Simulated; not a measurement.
Atom: phosphorus atom, P, net charge 0, quartet state.

Wanted: electron affinity to the triplet, in eV. Set-up: non-relativistic; each state is the SCF solution reached for its charge and spin; spin-orbit terms left out; open shells spin-unrestricted; 6-31G* and kin with 6d, 5d where marked. Anions need diffuse functions, which STO-3G, LANL2DZ, def2-SVP, cc-pVDZ and Pople sets without + lack.

```tsv
species	coefficient	E at HF/6-31G*, Eh	E at PBE0/def2-TZVPD, Eh
charge -1, triplet	-1	-340.65765	-341.15204
charge 0, quartet	+1	-340.69020	-341.13519
```

Measured values: pymatgen's periodic table; they hold spin-orbit and core effects.  Value to compare with, the measured value: 0.75 eV. 1 Eh = 27.2114 eV.

Compute it at each level from the table, and compare with the measured value.


- HF/6-31G*: the sum of coefficient times E is -0.03255 Eh, or -0.886 eV. Result: -0.89 eV. Its error against the measured value is -1.64 eV.
- PBE0/def2-TZVPD: the sum of coefficient times E is 0.01685 Eh, or 0.459 eV. Result: 0.46 eV. Its error against the measured value is -0.29 eV.

The program is a quantum-chemistry and plane-wave code.
